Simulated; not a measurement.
Program: an electronic-structure code. Geometries: PBE0-D4/def2-TZVP. ΔE: electronic, gas phase. CCSD(T)/CBS adds triple-zeta CCSD(T) − MP2 to the extrapolated MP2 energy (def2 sets, frozen cores). Functionals use def2-TZVPP. For Br outer-core shells are correlated without core-valence functions, which leaves a few kJ/mol of doubt a bond. Scalar relativity is left out up to krypton. One conformer a species, not always the lowest.

`CC1=C(F)C1C` + `C[Si](O)(O)Br` → `CO[Si](C)(O)Br` + `CC1C=C1F`  (substitution at a C–C bond)

`CC1=C(F)C1C`:

Cartesian coordinates in Å:
```
C -1.934 0.488 -0.298
C -0.675 0.249 0.415
C 0.212 0.429 1.324
F 0.598 1.094 2.392
C 0.605 -0.627 0.395
C 1.667 -0.435 -0.661
H -1.744 0.753 -1.342
H -2.504 1.295 0.165
H -2.552 -0.415 -0.301
H 0.496 -1.669 0.716
H 2.651 -0.737 -0.291
H 1.727 0.613 -0.966
H 1.453 -1.038 -1.549
```

`C[Si](O)(O)Br`:

Cartesian coordinates in Å:
```
C -0.025 -0.147 1.417
Si -0.064 0.096 -0.406
O 1.298 -0.392 -1.170
O -1.336 -0.740 -0.982
Br -0.289 2.280 -0.868
H 0.788 0.426 1.866
H 0.127 -1.206 1.642
H -0.966 0.173 1.867
H 1.922 0.284 -1.435
H -1.456 -0.774 -1.932
```

`CO[Si](C)(O)Br`:

```xyz
13

C    -0.405   -0.441   -1.957
O    -0.955   -0.288   -0.669
Si   -0.146   -0.258    0.743
C     0.897    1.241    0.988
O    -1.232   -0.329    1.952
Br    1.168   -2.074    0.784
H    -1.227   -0.504   -2.670
H     0.196   -1.353   -2.025
H     0.223    0.416   -2.225
H     1.424    1.187    1.942
H     1.639    1.332    0.193
H     0.268    2.135    0.985
H    -1.848   -1.063    1.958
```

`CC1C=C1F`:

Z-matrix (Å, degrees):
```
C
C 1 1.509
H 1 1.094 2 110.9
H 1 1.094 2 111.1 3 119.4
H 1 1.093 2 110.9 3 -120.3
C 2 1.549 1 121.3 3 87.5
C 2 1.461 1 122.8 3 147.6
H 2 1.095 1 113.4 3 -59.6
H 6 1.075 2 144.6 1 -71.1
F 7 1.310 2 143.6 1 73.4
```

| level | ΔE (kJ/mol) |
| --- | --- |
| ωB97X-V | 71.7 |
| SCS-MP2/def2-TZVPP | 75.2 |

(1) What does CCSD(T)/CBS give? (Best estimate.)

Largest T1 diagnostic among the species: 0.011.

Answers

(1) Computed: +75.1 kJ/mol. The listed levels differ from it by -3.4, 0.1 kJ/mol.

In def2-TZVPP, CCSD(T) changes the Hartree–Fock value by +5.9 kJ/mol (the triples alone add +0.4 kJ/mol) and MP2 changes it by +12.7 kJ/mol.

CCSD(T)/CBS has its own doubt, a few kJ/mol and more with outer-core shells, so smaller differences from it don't rank the levels.

Wall-clock times of runs on species here (10 to 13 atoms): PBE0-D4/def2-TZVPP single point (4 runs), 3.2 to 5.5 s each on 2 to 4 threads, plus one NVIDIA H100 GPU for one of the runs; wB97X-V/def2-TZVPP single point (4 runs), 4.8 to 12 s each on 2 to 4 threads, plus one NVIDIA H100 GPU for one of the runs; CCSD(T)/def2-TZVPP single point (4 runs), 9 s to 6.3 min each on 2 to 4 threads, plus one NVIDIA H100 GPU for 2 of the runs; PBE0-D4/def2-TZVP vibrational analysis (2 runs), 87 s to 2.9 min each on 2 threads, plus one NVIDIA H100 GPU for one of the runs. They ran on AMD EPYC 7R13 or Arm Neoverse V1. The hosts and some GPUs were shared with other jobs. The program was a development build.
